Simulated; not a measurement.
Results of a calculation; reference values are marked as such.
Initial-state core-level shifts of neutral californium when its valence configuration changes from [Rn] 5f10 7s2. Level of theory: Dirac Kohn-Sham, BLYP, spin-unpolarised, spherical densities, point nucleus; open shells fill j = l - 1/2 first (a radial shooting solver on a logarithmic mesh with Libxc functionals). Shifts are changes of the shell-averaged eigenvalues in eV (positive: less bound).

| valence | 1s | 3p | 4s | 5d |
|---|---|---|---|---|
| 5f9 7s2 7p1 | -6.842 | -7.411 | -7.401 | -7.123 |
| 5f10 6d0.5 7s1.5 | +0.172 | +0.186 | +0.187 | +0.206 |
| 5f10 6d1 7s1 | +0.271 | +0.299 | +0.300 | +0.337 |
| 5f9 6d2 7s1 | -3.876 | -4.386 | -4.376 | -4.022 |
| 5f8 6d2 7s2 | -9.379 | -10.597 | -10.552 | -9.747 |
| 5f10 7s1 7p1 | -1.263 | -1.239 | -1.242 | -1.253 |
| 5f8.5 6d2 7s1 7p0.5 | -7.045 | -7.885 | -7.863 | -7.305 |
| 5f7.5 6d3 7s1 7p0.5 | -11.835 | -13.401 | -13.332 | -12.210 |

Timing: 9 timed runs behind this took 0.22 to 0.28 s of wall time each (median 0.24 s), on one thread (processor not recorded).
